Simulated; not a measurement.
Species: the chromium ion Cr+. Configuration: [Ne] 3s1.75 3p6 3d5 4p0.25 (fractional occupations, a model configuration). Calculated with a radial shooting solver on a logarithmic mesh with Libxc functionals: non-relativistic Kohn-Sham, PBE, spin-polarised, spherical densities, point nucleus; open shells are filled with parallel spins first.

Radial electron density D(r) = 4 pi r^2 rho(r):

```
   r/bohr * D(r) (the largest magnitude, 31.2, reaches the edge; | marks zero)
 0.007303 |       *
 0.008367 |         *
 0.009585 |           *
  0.01098 |              *
  0.01268 |                 *
  0.01453 |                     *
  0.01665 |                         *
  0.01923 |                             *
  0.02203 |                                  *
  0.02524 |                                      *
  0.02891 |                                           *
  0.03339 |                                              *
  0.03825 |                                                *
  0.04383 |                                                 *
  0.05062 |                                                 *
  0.05799 |                                               *
  0.06644 |                                            *
  0.07612 |                                         *
   0.0879 |                                      *
   0.1007 |                                      *
   0.1154 |                                       *
   0.1333 |                                           *
   0.1527 |                                               *
   0.1749 |                                                    *
   0.2004 |                                                      *
   0.2314 |                                                     *
   0.2651 |                                               *
   0.3038 |                                       *
   0.3508 |                              *
   0.4019 |                      *
   0.4605 |                  *
   0.5276 |                  *
   0.6093 |                    *
    0.698 |                      *
   0.7997 |                       *
   0.9236 |                     *
    1.058 |                 *
    1.212 |             *
    1.389 |         *
    1.604 |     *
    1.838 |   *
    2.105 | *
    2.431 |*
    2.786 |*
    3.192 |*
    3.656 *
    4.223 *
    4.838 *
    5.543 *
    6.401 *
    7.334 *
    8.402 *
    9.626 *
    11.12 *
```

D(r) has 3 maxima, at r = 0.0449, 0.207, 0.781 bohr, and minima at 0.0991, 0.503 bohr, inside which lie 2.13, 10.60 electrons.

Time and hardware: the calculation behind this took 0.2 s of wall time on one thread (processor not recorded).
